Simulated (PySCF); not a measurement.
C$_{4}$H$_{8}$OSi (SMILES C=C[SiH](O)C=C), singlet, geometry from GFN2-xTB.

Here is a job for PySCF.
```python
from pyscf import gto, scf, dft, solvent

mol = gto.M(
    atom='''
Si    0.230418   -0.535710   -0.432398
O     0.839305    0.265017   -1.717908
C    -1.509042    0.044888    0.013221
C    -2.168498    1.013117   -0.603349
C     1.351899   -0.328502    1.076012
C     0.957838   -0.060070    2.310818
H     0.241150   -1.906322   -0.938973
H     0.954396    1.211361   -1.708891
H    -2.005429   -0.467021    0.828283
H    -1.735842    1.553644   -1.430943
H    -3.168690    1.311669   -0.325646
H     2.415112   -0.454877    0.900526
H    -0.082816    0.076710    2.556875
H     1.648648    0.038036    3.135397
''',
    basis='6-31g',
    charge=0,
    spin=0,
    verbose=4,
)

mf = dft.RKS(mol)
mf.xc = 'pbe0'
mf = mf.PCM()
mf.with_solvent.method = 'COSMO'
mf.with_solvent.eps = 46.826
mf.kernel()
```

**Question.** What does this run give for the HOMO energy, nuclear repulsion energy, HOMO-LUMO gap, total energy, Mulliken (on the basis functions themselves) charges in atom order, dipole moment?

**Answer.** 
```
Property                                                                                                                                                                                               Value
------------------------------------------------------------------  ----------------------------------------------------------------------------------------------------------------------------------------
HOMO energy                                                                                                                                                                                         -7.69 eV
nuclear repulsion energy                                                                                                                                                                         278.7389 Eh
HOMO-LUMO gap                                                                                                                                                                                        7.58 eV
total energy                                                                                                                                                                                    -521.4333 Eh
Mulliken (on the basis functions themselves) charges in atom order  Si1 1.02, O2 -0.84, C3 -0.47, C4 -0.34, C5 -0.46, C6 -0.34, H7 -0.13, H8 0.44, H9 0.19, H10 0.18, H11 0.19, H12 0.19, H13 0.18, H14 0.19
dipole moment                                                                                                                                                                                         3.08 D
```
